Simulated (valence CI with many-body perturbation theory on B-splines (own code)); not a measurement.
# Mc CX: one-electron terms

Level of theory: configuration interaction combined with many-body perturbation theory (CI+MBPT): four valence electrons over a frozen Dirac-Fock core [He], a basis of 11 s, 11 p, 10 d, 8 f, 5 g, 2 h functions for each j, with the one-electron correlation potential Σ1, the two-electron term Σ2, the three-electron term Σ3, Breit, model QED; selected CI, second order for the rest, scaled by the run's own slope (own B-spline code, finite nucleus).

The last digits are not significant, and no measured levels were compared; by estimate large intervals hold to a few tenths of a per cent, small ones and those within an open d or f shell to about a per cent. Among the levels kept, up to 2000 cm⁻¹ of a level comes from second order outside the variational space, and about a tenth of that is noise between levels of different J, which matters for small intervals. The start configuration was taken from a lighter ion of the sequence.

These are the spectroscopic orbitals of the CI (the correlating ones are not listed), shaped by the core and the other valence electrons. h is the expectation value of the core's Dirac-Fock operator, without the valence repulsion; Σ1 is computed up to l = 3 at one energy for each symmetry, that of its lowest orbital but kept below the first core excitation, so for empty shells it is not the orbital's own correlation shift; Breit and QED include the response of the core.

```tsv
Orbital	h (hartree)	Σ1 (cm⁻¹)	Breit (cm⁻¹)	QED (cm⁻¹)	⟨r⟩ (bohr)
2s1/2	-2187	-2830	672931	988667	0.03727
3s1/2	-906.76	-798	175580	272236	0.09282
4s1/2	-485.14	-317	65906	107198	0.1759
5s1/2	-300.04	-155	31855	52305	0.2863
6s1/2	-203.34	-86.8	17712	29230	0.4239
7s1/2	-146.7	-53.3	10833	17930	0.5887
2p1/2	-2179	-12544	1430799	276055	0.02848
3p1/2	-905.02	-3135	341941	56034	0.08441
4p1/2	-484.52	-1210	120691	20958	0.1677
5p1/2	-299.75	-586	57669	10039	0.2783
6p1/2	-203.18	-326	31883	5561	0.4162
7p1/2	-146.61	-200	19440	3395	0.5813
2p3/2	-1672.8	-2319	219422	186863	0.04159
3p3/2	-754.34	-628	68799	49915	0.1040
4p3/2	-422.54	-255	47582	20168	0.1942
5p3/2	-268.75	-128	24116	10069	0.3118
6p3/2	-185.57	-72.7	13830	5729	0.4567
7p3/2	-135.68	-45.3	8649	3566	0.6286
3d3/2	-753.33	-239	8487	5402	0.08653
4d3/2	-422.11	-112	4812	3599	0.1770
5d3/2	-268.53	-59.2	2127	2099	0.2948
6d3/2	-185.45	-34.7	1289	1285	0.4400
7d3/2	-135.61	-22.0	832	833	0.6122
3d5/2	-722.97	-147	2204	15036	0.09205
4d5/2	-409.11	-67.3	1279	7397	0.1838
5d5/2	-261.86	-35.6	657	4002	0.3031
6d5/2	-181.59	-20.9	402	2376	0.4498
7d5/2	-133.19	-13.3	261	1517	0.6236
4f5/2	-409.03	-14.4	43.9	-1348	0.1570
5f5/2	-261.82	-8.5	37.0	-602	0.2764
6f5/2	-181.57	-5.3	18.8	-319	0.4232
7f5/2	-133.17	-3.4	13.3	-189	0.5972
4f7/2	-403.08	-11.9	13.1	1473	0.1606
5f7/2	-258.75	-6.9	11.2	836	0.2806
6f7/2	-179.79	-4.2	5.7	510	0.4280
7f7/2	-132.05	-2.8	4.1	331	0.6027
5g7/2	-258.74		0.2	-482	0.2443
6g7/2	-179.78		0.2	-278	0.3918
7g7/2	-132.05		0.1	-175	0.5666
5g9/2	-256.95		0.1	385	0.2470
6g9/2	-178.75		0.1	227	0.3948
7g9/2	-131.39		0.0	145	0.5700
6h9/2	-178.74				0.3494
6h11/2	-178.06				0.3516
```

Among the shells of the start configuration 2s2 2p2, Σ1 is largest in size for 2p1/2, where it is 0.0026 % of h.

Lowest root of each symmetry, sizes in configuration state functions:

```tsv
J	Parity	Roots	Reference	Variational	Second order	Change by selected CI (cm⁻¹)	Change by second order (cm⁻¹)
0	even	20	58	30572	33554	-95688	0
1	even	36	134	31998	224722	-58021	-382
2	even	36	159	32000	366019	-58141	-614
3	even	25	128	31997	432223	-56315	-838
4	even	14	83	31997	338395	-52394	-590
5	even	6	44	32000	187211	-51274	-52
6	even	2	17	18748	86281	-52455	-5
0	odd	17	52	28255	28470	-49788	-1
1	odd	36	133	32000	211274	-76791	-343
2	odd	35	152	31995	384080	-68718	-557
3	odd	24	125	31998	447779	-39433	-1336
4	odd	14	84	31996	355864	-51122	-604
5	odd	6	47	31998	197739	-52454	-43
6	odd	2	22	19555	68233	-51199	-4
```

Cost: a run of the calculation behind this took 1.8 min of wall time on one thread of Arm Neoverse V2. The host was shared with other jobs.
